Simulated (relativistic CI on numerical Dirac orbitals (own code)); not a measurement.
Level scheme of Md XLV

Calculated at this level of theory: Dirac-Coulomb-Breit CI, separate exchange-only KLI orbitals for each configuration, model QED (radiative potential, 1s self-energy scaled to tabulated hydrogen-like ionisation energies), unscaled Slater integrals (own radial code, finite nucleus).

Configuration list (outside the closed core [Ar] 3d10): 4s2 4p6 4d10 4f11, 4s2 4p6 4d9 4f12, 4s2 4p6 4d10 4f10 5s, 4s2 4p6 4d8 4f13, 4s2 4p6 4d10 4f9 5s2, 4s2 4p6 4d10 4f10 5p, 4s2 4p5 4d10 4f12, 4s2 4p6 4d10 4f10 5d, 4s2 4p4 4d10 4f13, 4s 4p6 4d10 4f12, 4s2 4p5 4d9 4f13, 4p6 4d10 4f13, 4s 4p6 4d9 4f13, 4s 4p6 4d10 4f11 5s, 4s 4p5 4d10 4f13, 4p6 4d10 4f12 5s. Levels of other configurations are missing.

The lowest level is 4s2 4p6 4d10 4f11 4I°_15/2, with 79 % of that term; Hund's rules for 4s2 4p6 4d10 4f11 give 4I° with J = 15/2, in agreement.

| No. | Configuration | Term | J | E (cm⁻¹) | % | Lifetime (s) |
| --- | --- | --- | --- | --- | --- | --- |
| 1 | 4s2 4p6 4d10 4f11 | 4I° | 15/2 | 0 | 79 |  |
| 2 | 4s2 4p6 4d10 4f11 | 2G° | 9/2 | 40503 | 46 |  |
| 3 | 4s2 4p6 4d10 4f11 | 2H° | 11/2 | 57029 | 51 | 7.33e-01 |
| 4 | 4s2 4p6 4d10 4f11 | 2P° | 3/2 | 66105 | 39 |  |
| 5 | 4s2 4p6 4d10 4f11 | 2D° | 5/2 | 116459 | 59 | 1.43e-02 |
| 6 | 4s2 4p6 4d10 4f11 | 2F° | 7/2 | 143584 | 47 | 2.02e-02 |
| 7 | 4s2 4p6 4d10 4f11 | 4I° | 13/2 | 158988 | 93 | 7.67e-06 |
| 8 | 4s2 4p6 4d10 4f11 | 2H° | 9/2 | 197079 | 39 | 1.19e-05 |
| 9 | 4s2 4p6 4d10 4f11 | 4G° | 11/2 | 208066 | 42 | 2.35e-05 |
| 10 | 4s2 4p6 4d10 4f11 | 4F° | 7/2 | 211655 | 62 | 1.01e-05 |
| 11 | 4s2 4p6 4d10 4f11 | 4S° | 3/2 | 217767 | 49 | 1.27e-05 |
| 12 | 4s2 4p6 4d10 4f11 | 2K° | 15/2 | 220252 | 59 | 1.55e-05 |
| 13 | 4s2 4p6 4d10 4f11 | 4G° | 9/2 | 236753 | 70 | 1.03e-05 |
| 14 | 4s2 4p6 4d10 4f11 | 2D° | 5/2 | 244110 | 50 | 2.37e-05 |
| 15 | 4s2 4p6 4d10 4f11 | 2P° | 1/2 | 254926 | 79 | 1.73e-05 |
| 16 | 4s2 4p6 4d10 4f11 | 2I° | 13/2 | 262419 | 65 | 8.48e-05 |
| 17 | 4s2 4p6 4d10 4f11 | 2I° | 11/2 | 270465 | 47 | 2.61e-05 |
| 18 | 4s2 4p6 4d10 4f11 | 4D° | 3/2 | 276805 | 41 | 1.09e-05 |
| 19 | 4s2 4p6 4d10 4f11 | 2L° | 17/2 | 278537 | 100 | 2.49e-04 |
| 20 | 4s2 4p6 4d10 4f11 | 4D° | 7/2 | 281044 | 66 | 1.87e-05 |
| 21 | 4s2 4p6 4d10 4f11 | 4G° | 5/2 | 281520 | 36 | 1.24e-05 |
| 22 | 4s2 4p6 4d10 4f11 | 2H° | 9/2 | 320082 | 63 | 4.65e-05 |
| 23 | 4s2 4p6 4d10 4f11 | 4I° | 11/2 | 340658 | 65 | 4.40e-06 |
| 24 | 4s2 4p6 4d10 4f11 | 2G° | 7/2 | 361749 | 78 | 2.52e-05 |
| 25 | 4s2 4p6 4d10 4f11 | 4I° | 9/2 | 365754 | 41 | 6.40e-06 |
| 26 | 4s2 4p6 4d10 4f11 | 4F° | 5/2 | 396977 | 47 | 5.67e-06 |
| 27 | 4s2 4p6 4d10 4f11 | 4F° | 3/2 | 400174 | 31 | 5.84e-06 |
| 28 | 4s2 4p6 4d10 4f11 | 2G° | 7/2 | 406508 | 53 | 8.92e-06 |
| 29 | 4s2 4p6 4d10 4f11 | 2K° | 13/2 | 407149 | 60 | 9.42e-06 |
| 30 | 4s2 4p6 4d10 4f11 | 2L° | 15/2 | 436608 | 78 | 9.31e-06 |
| 31 | 4s2 4p6 4d10 4f11 | 2F° | 5/2 | 439185 | 42 | 8.13e-06 |
| 32 | 4s2 4p6 4d10 4f11 | 2D° | 3/2 | 441927 | 40 | 7.58e-06 |
| 33 | 4s2 4p6 4d10 4f11 | 2F° | 7/2 | 444995 | 51 | 4.17e-06 |
| 34 | 4s2 4p6 4d10 4f11 | 4D° | 1/2 | 448893 | 79 | 7.09e-06 |
| 35 | 4s2 4p6 4d10 4f11 | 2H° | 11/2 | 454840 | 49 | 9.14e-06 |
| 36 | 4s2 4p6 4d10 4f11 | 2F° | 5/2 | 455433 | 50 | 1.01e-05 |
| 37 | 4s2 4p6 4d10 4f11 | 2G° | 9/2 | 499861 | 64 | 7.63e-06 |
| 38 | 4s2 4p6 4d10 4f11 | 2H° | 9/2 | 540693 | 45 | 4.09e-06 |
| 39 | 4s2 4p6 4d10 4f11 | 2D° | 3/2 | 602034 | 56 | 3.65e-06 |
| 40 | 4s2 4p6 4d10 4f11 | 2F° | 7/2 | 614213 | 83 | 5.94e-06 |
| 41 | 4s2 4p6 4d10 4f11 | 2F° | 5/2 | 654687 | 62 | 2.87e-06 |
| 42 | 4f10(5I) 5s | 6I | 17/2 | 2696787 | 57 | 3.15e-06 |
| 43 | 4f10(5I) 5s | 4I | 15/2 | 2719740 | 40 | 5.97e-07 |
| 44 | 4f10(3G) 5s | 4G | 11/2 | 2759742 | 48 | 5.54e-07 |
| 45 | 4f10(1D) 5s | 2D | 5/2 | 2773261 | 26 | 1.97e-07 |

Energies count from the lowest computed level; ° marks odd parity; lifetimes are radiative, by E1, M1, E2, M2 decay to levels of this space only; some are left blank where a channel outside the calculation adds to the decay or the decay crosses a small, uncertain gap. Percentages are summed over parent terms; the parents shown are those of the largest component, closed shells are left out there.

The mean weight of the leading LS term, summed over parents, in these 45 levels is 56 %, and that of the leading jj configuration (from the same eigenvectors) 93 %, so jj coupling describes them better and the LS labels are nominal.

At this charge energies of transitions that change n are usually good to better than 1 %, and those within a shell (Δn = 0) to a few per cent.

LS names give the leading component of a level, which can be under half, so a name can repeat, a term be missing and a line seem to break the LS rules.

Timing: the calculation behind this took 3.4 s of wall time on one thread (processor not recorded).
